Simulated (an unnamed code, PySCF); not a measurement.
Molecule: NH$_{4}$, net charge 0, doublet state. SMILES: N.[H]
Coordinates optimised at B3LYP-D3(BJ)/def2-TZVP (unnamed code):
```xyz
5

N      0.1718     0.2172     0.1794
H     -0.2917    -0.4540     0.7796
H     -0.5334     0.6893    -0.3733
H      0.7830    -0.2884    -0.4502
H     -1.1605    -1.4673    -1.2118
```
Charge 0, spin multiplicity 2.

Wanted: atomisation energy (electronic, to ground-state atoms), in kcal/mol. Valence correlation only, unless marked. UHF or UKS for open shells. Spin-orbit coupling is left out. No relativistic terms. The coupled-cluster limit lacks core correlation, which all-electron functionals hold. CBS(X,Y): correlation extrapolated as X^-3; Hartree-Fock from the larger set. [CCSD(T)-MP2]/basis is that difference in the basis named.

```
level                                                     program  atomisation energy (kcal/mol)  minus last row
-------------------------------------------------  --------------  -----------------------------  --------------
HF/aug-cc-pVDZ                                            unnamed                          194.5          -102.4
HF/def2-SVP                                               unnamed                          195.4          -101.5
HF/cc-pVQZ                                                unnamed                          198.0           -98.9
HF/def2-QZVPP                                             unnamed                          198.2           -98.7
BLYP-D3(BJ)/def2-TZVPD                            unnamed + dftd3                          302.7             5.8
BLYP/def2-TZVPD                                           unnamed                          301.1             4.2
PBE0/6-31G*                                               unnamed                          285.2           -11.7
PBE0/def2-SVP                                             unnamed                          289.4            -7.5
BHLYP/def2-TZVPD                                          unnamed                          288.1            -8.8
r2SCAN0/def2-TZVPD                                        unnamed                          289.0            -7.9
PW6B95-D3(BJ)/def2-TZVPD                            PySCF + dftd3                          295.7            -1.2
RPA@PBE/cc-pVQZ                                           unnamed                          287.3            -9.6
MP2/aug-cc-pVDZ                                           unnamed                          273.6           -23.3
MP2/def2-SVP                                              unnamed                          269.5           -27.4
MP2/cc-pVTZ                                               unnamed                          285.7           -11.2
SCS-MP2/aug-cc-pVDZ                                       unnamed                          276.3           -20.6
CCSD/STO-3G                                               unnamed                          249.3           -47.6
CCSD/cc-pVDZ                                              unnamed                          264.2           -32.7
CCSD(T)/cc-pVDZ                                           unnamed                          266.3           -30.6
RI-MP2/CBS(cc-pVTZ,cc-pVQZ)+[CCSD(T)-MP2]/cc-pVDZ         unnamed                          298.2             1.3
CCSD(T)/CBS(def2-TZVPPD,def2-QZVPPD)                      unnamed                          296.9             0.0
```
